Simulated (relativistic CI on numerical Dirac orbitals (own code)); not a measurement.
Energy levels of Sg V

Method of calculation: Dirac-Coulomb-Breit CI, separate exchange-only KLI orbitals for each configuration, a model potential for QED, valence Slater integrals scaled by 0.85, P86 correlation energy added to each configuration (own radial code, finite nucleus).

Configurations in the expansion (outside the closed core [Xe] 4f14 5d10 5f14 6s2): 6p⁶6d², 6p⁶6d7s, 6p⁶7s², 6p⁶6d7p, 6p⁶6d6f, 6p⁶7s7p, 6p⁶6d6g, 6p⁶6d7d, 6p⁶6f², 6p⁶6d8s, 6p⁶6d8p, 6p⁶7s8s, 6p⁶7p², 6p⁶6f7s, 6p⁵6d³, 6p⁶6d8d. Levels of other configurations are missing.

| No. | Configuration | Term | J | E (cm⁻¹) | % | Lifetime (s) | jj configuration (%) |
| --- | --- | --- | --- | --- | --- | --- | --- |
| 41 | 6p⁶6d7d | ³G | 4 | 201606.0 | 74 | 2.83e-10 | 6d3/2 7d5/2 (93) |
| 42 | 6p⁶6d6f | ³F° | 2 | 202053.5 | 67 |  | 6d3/2 6f5/2 (95) |
| 43 | 6p⁶6d6f | ³H° | 4 | 202934.7 | 32 |  | 6d3/2 6f7/2 (84) |
| 44 | 6p⁶6d6f | ³F° | 3 | 203677.7 | 52 |  | 6d3/2 6f7/2 (62) |
| 45 | 6p⁶6d6f | ³H° | 5 | 205279.6 | 78 |  | 6d3/2 6f7/2 (88) |
| 46 | 6p⁶6d6f | ³G° | 3 | 205707.6 | 34 |  | 6d3/2 6f5/2 (62) |
| 47 | 6p⁶6d7d | ³P | 0 | 206080.2 | 64 | 1.08e-10 | 6d3/2 7d3/2 (81) |
| 48 | 6p⁶6d6f | ³P° | 2 | 207843.7 | 44 |  | 6d3/2 6f7/2 (92) |
| 49 | 6p⁶6d8s | ³D | 3 | 208279.4 | 87 | 2.56e-10 | 6d5/2 8s (87) |
| 50 | 6p⁶6d8s | ¹D | 2 | 208882.7 | 47 | 2.35e-10 | 6d5/2 8s (72) |
| 51 | 6p⁶6d6f | ³D° | 1 | 209639.3 | 54 |  | 6d3/2 6f5/2 (84) |
| 52 | 6p⁶6d7d | ³F | 3 | 210350.1 | 62 | 1.91e-10 | 6d5/2 7d3/2 (90) |
| 53 | 6p⁶6d7d | ³P | 1 | 211995.2 | 42 | 2.95e-10 | 6d5/2 7d3/2 (76) |
| 54 | 6p⁶6d7d | ³P | 2 | 212206.2 | 26 | 2.77e-10 | 6d5/2 7d3/2 (68) |
| 55 | 6p⁶6d7d | ³D | 3 | 212861.0 | 66 | 2.91e-10 | 6d5/2 7d5/2 (86) |
| 56 | 6p⁶6d7d | ³F | 4 | 212947.7 | 46 | 2.02e-10 | 6d5/2 7d3/2 (83) |
| 57 | 6p⁶6d7d | ³G | 5 | 213964.2 | 100 | 2.97e-10 | 6d5/2 7d5/2 (100) |
| 58 | 6p⁶6d7d | ³S | 1 | 214512.5 | 44 | 2.94e-10 | 6d5/2 7d5/2 (89) |
| 59 | 6p⁶6d6f | ³F° | 4 | 214725.3 | 47 |  | 6d5/2 6f7/2 (86) |
| 60 | 6p⁶6d6f | ³H° | 6 | 215782.6 | 100 |  | 6d5/2 6f7/2 (100) |
| 61 | 6p⁶6d6f | ³G° | 4 | 217382.4 | 65 |  | 6d5/2 6f5/2 (83) |
| 62 | 6p⁶6d6f | ¹D° | 2 | 217394.2 | 41 |  | 6d5/2 6f5/2 (53) |
| 63 | 6p⁶6d7d | ¹G | 4 | 217765.1 | 52 | 2.68e-10 | 6d5/2 7d5/2 (87) |
| 64 | 6p⁶6d6f | ³F° | 3 | 218007.3 | 33 |  | 6d5/2 6f5/2 (91) |
| 65 | 6p⁶6d8p | ³F° | 2 | 218416.2 | 68 | 5.91e-10 | 6d3/2 8p1/2 (94) |
| 66 | 6p⁶6d7d | ³P | 2 | 218782.4 | 49 | 3.40e-10 | 6d5/2 7d5/2 (95) |
| 67 | 6p⁶6d6f | ³G° | 5 | 219363.1 | 81 |  | 6d5/2 6f7/2 (61) |
| 68 | 6p⁶6d8p | ³D° | 1 | 220157.3 | 50 | 2.90e-10 | 6d3/2 8p1/2 (86) |
| 69 | 6p⁶7p² | ³P | 1 | 221597.3 | 72 | 6.27e-11 | 7p1/2 7p3/2 (72) |
| 70 | 6p⁶6d6f | ³D° | 3 | 221742.4 | 45 |  | 6d5/2 6f7/2 (92) |
| 71 | 6p⁶6d7d | ¹S | 0 | 222042.0 | 65 | 3.34e-10 | 6d5/2 7d5/2 (88) |
| 72 | 6p⁶6d6f | ³P° | 2 | 222049.3 | 46 |  | 6d5/2 6f7/2 (55) |
| 73 | 6p⁶6d6f | ³P° | 1 | 222477.7 | 67 |  | 6d5/2 6f5/2 (92) |
| 74 | 6p⁶6d6f | ³P° | 0 | 222988.4 | 97 |  | 6d5/2 6f5/2 (97) |
| 75 | 6p⁶7p² | ¹D | 2 | 225820.1 | 50 | 6.88e-11 | 7p1/2 7p3/2 (88) |
| 76 | 6p⁶6d6f | ¹H° | 5 | 227534.7 | 84 |  | 6d5/2 6f5/2 (52) |
| 77 | 6p⁶6d6f | ¹P° | 1 | 229652.9 | 61 |  | 6d5/2 6f7/2 (70) |
| 78 | 6p⁶7s8s | ³S | 1 | 229788.0 | 89 | 1.77e-10 | 7s 8s (89) |
| 79 | 6p⁶6d8p | ³D° | 2 | 232138.7 | 66 | 2.71e-10 | 6d3/2 8p3/2 (93) |
| 80 | 6p⁶6d8p | ³F° | 3 | 232348.0 | 80 | 4.39e-10 | 6d3/2 8p3/2 (73) |
| 81 | 6p⁶6d8p | ¹F° | 3 | 233531.1 | 54 | 2.87e-10 | 6d5/2 8p1/2 (75) |
| 82 | 6p⁶6d8p | ³P° | 2 | 233702.8 | 43 | 6.89e-10 | 6d5/2 8p1/2 (93) |
| 83 | 6p⁶7s8s | ¹S | 0 | 234062.3 | 90 | 5.92e-10 | 7s 8s (90) |
| 84 | 6p⁶6d8p | ³P° | 1 | 234776.3 | 63 | 1.52e-10 | 6d3/2 8p3/2 (83) |
| 85 | 6p⁶6d8p | ³P° | 0 | 234819.8 | 98 | 2.23e-10 | 6d3/2 8p3/2 (98) |

Energies count from the lowest computed level; ° marks odd parity; lifetimes are radiative, by E1, M1, E2 decay to levels of this space only; some are left blank where a channel outside the calculation adds to the decay or the decay crosses a small, uncertain gap. Filled j subshells are mostly left out of the jj labels.

The mean weight of the leading LS term, summed over parents, in these 45 levels is 62 %, and that of the leading jj configuration (from the same eigenvectors) 83 %, so jj coupling describes them better and the LS labels are nominal.

At this charge configurations can still be misplaced by up to about 7 % of their energy. Levels and lines within the n = 5 or 6 shells can be off by up to 10 % or somewhat more, and those that change n by about 2 %, since core polarisation is missing.

LS names give the leading component of a level, which can be under half, so a name can repeat, a term be missing and a line seem to break the LS rules.

Cost: the run behind this needed 2.8 s (wall time) on one thread (processor not recorded).
